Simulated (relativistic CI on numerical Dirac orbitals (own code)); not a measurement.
Computed by Dirac-Coulomb-Breit CI, KLI orbitals optimised for each configuration, model QED, unscaled Slater integrals (own radial code, finite nucleus).

The strongest absorption lines from the ground level of an ion, among the configurations computed and to levels below about 542 eV (vacuum wavelength in Å, gf): 33.657 (8.7e-05), 34.079 (0.1), 34.634 (0.86), 35.199 (0.013), 42.462 (0.00074), 96.360 (1.9), 204.26 (0.25).

Question: Which ion is it?
A. Rn XXV
B. Th XXVII
C. Th XXIX
D. Th XXXI

Answer: C. Th XXIX has 62 electrons and the ground level 4f14.5s2 1S_0; the strongest line goes to 4f14.5s.5p 1P°_1. The pattern of lines fixes the number of electrons, and along that sequence the line energies rise steadily with the charge (about as its square where n changes within one kind of shell, about linearly where n is kept but much faster in heavy ions where fine structure, which grows about as Z⁴, sets the gap, and irregularly where shells cross), which fixes Z. Configurations outside the model, such as inner-shell arrays, can give stronger lines. At this charge energies of transitions that change n are usually good to better than 1 %, and those within a shell (Δn = 0) to a few per cent.

LS names give the leading component of a level, which can be under half, so a name can repeat, a term be missing and a line seem to break the LS rules.

Time and hardware: the calculation behind this took 2 s (wall time) on one thread of Intel Xeon 6975P-C (Granite Rapids). The host was shared, so the time is rough.
